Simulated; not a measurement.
All-electron atom: Cm IV in [Xe] 4f14 5d9 5f8 6s2 6p6 (not the ground configuration).

Calculated with a radial shooting solver on a logarithmic mesh with Libxc functionals: scalar-relativistic Kohn-Sham, r2SCAN, spin-polarised, spherical densities, finite nucleus; open shells are filled with parallel spins first (spin-orbit coupling, left out, can overturn this in heavy ions); meta-GGA in the generalised Kohn-Sham scheme; Fermi nuclear charge, rms radius 5.8153 fm.

Energy parts (eV):
| part | energy |
|---|---|
| total | -848929.36 |
| kinetic | 1015947.15 |
| electron-nucleus | -2162262.63 |
| Hartree | 311247.56 |
| exchange-correlation | -13861.44 |

Orbitals (lengths in bohr, moments of r in powers of bohr; r(max) is where P^2 peaks; r(90%) holds 90 % of the orbital's charge):
| orbital | occ. | eigenvalue (eV) | r(max) | <r^2> | r(90%) | <r> |
|---|---|---|---|---|---|---|
| 1s up | 1 | -128872.7 | 0.007508 | 0.0002317 | 0.0238 | 0.01280 |
| 1s down | 1 | -128872.7 | 0.007508 | 0.0002317 | 0.0238 | 0.01280 |
| 2s up | 1 | -24562.31 | 0.04517 | 0.003440 | 0.0841 | 0.05370 |
| 2s down | 1 | -24561.96 | 0.04517 | 0.003440 | 0.0841 | 0.05370 |
| 2p up | 3 | -20101.95 | 0.03908 | 0.003149 | 0.0830 | 0.05065 |
| 2p down | 3 | -20101.64 | 0.03908 | 0.003149 | 0.0830 | 0.05065 |
| 3s up | 1 | -6326.228 | 0.1282 | 0.02202 | 0.204 | 0.1386 |
| 3s down | 1 | -6325.051 | 0.1281 | 0.02202 | 0.204 | 0.1386 |
| 3p up | 3 | -5096.526 | 0.1320 | 0.02403 | 0.215 | 0.1438 |
| 3p down | 3 | -5095.267 | 0.1320 | 0.02402 | 0.215 | 0.1438 |
| 3d up | 5 | -4094.042 | 0.1082 | 0.02011 | 0.203 | 0.1312 |
| 3d down | 5 | -4092.928 | 0.1082 | 0.02010 | 0.203 | 0.1312 |
| 4s up | 1 | -1684.006 | 0.2848 | 0.1006 | 0.427 | 0.2987 |
| 4s down | 1 | -1683.247 | 0.2849 | 0.1007 | 0.427 | 0.2988 |
| 4p up | 3 | -1281.550 | 0.3062 | 0.1186 | 0.466 | 0.3233 |
| 4p down | 3 | -1281.051 | 0.3063 | 0.1187 | 0.466 | 0.3234 |
| 4d up | 5 | -898.1840 | 0.3089 | 0.1289 | 0.494 | 0.3348 |
| 4d down | 5 | -897.5440 | 0.3090 | 0.1289 | 0.494 | 0.3348 |
| 4f up | 7 | -501.5730 | 0.2667 | 0.1250 | 0.504 | 0.3275 |
| 4f down | 7 | -500.3924 | 0.2669 | 0.1249 | 0.504 | 0.3274 |
| 5s up | 1 | -406.8380 | 0.5871 | 0.4236 | 0.867 | 0.6159 |
| 5s down | 1 | -402.4489 | 0.5850 | 0.4197 | 0.863 | 0.6129 |
| 5p up | 3 | -280.6366 | 0.6533 | 0.5391 | 0.984 | 0.6935 |
| 5p down | 3 | -274.8239 | 0.6505 | 0.5345 | 0.980 | 0.6902 |
| 5d up | 5 | -152.0002 | 0.7308 | 0.7311 | 1.16 | 0.8029 |
| 5d down | 4 | -145.3379 | 0.7278 | 0.7298 | 1.16 | 0.8013 |
| 5f up | 7 | -33.9196 | 0.9045 | 1.601 | 1.82 | 1.156 |
| 5f down | 1 | -28.1469 | 0.9108 | 1.785 | 1.94 | 1.210 |
| 6s up | 1 | -83.5175 | 1.228 | 1.978 | 1.89 | 1.331 |
| 6s down | 1 | -79.1677 | 1.240 | 2.061 | 1.93 | 1.358 |
| 6p up | 3 | -51.8437 | 1.463 | 2.951 | 2.32 | 1.623 |
| 6p down | 3 | -49.1291 | 1.485 | 3.096 | 2.39 | 1.663 |

The highest occupied level is 5f down at -28.147 eV. Summed over all electrons, <r^2> = 50.17 bohr^2, which gives a Langevin (diamagnetic) susceptibility term of -39.7 x 10^-6 cm^3/mol. The spin density at the nucleus is -8.2 e/bohr^3 (1s -0.3, 2s -12.4, 3s -31.0, 4s 62.0, 5s -177.8, 6s 151.3). The density falls to 0.001 e/bohr^3 at r = 3.40 bohr. Spin moment in Bohr magnetons: 7. The electron density at the nucleus is 9.647e+06 e/bohr^3 (large components only).

Time and hardware: the run behind this needed 0.24 s of wall time on one thread (processor not recorded).
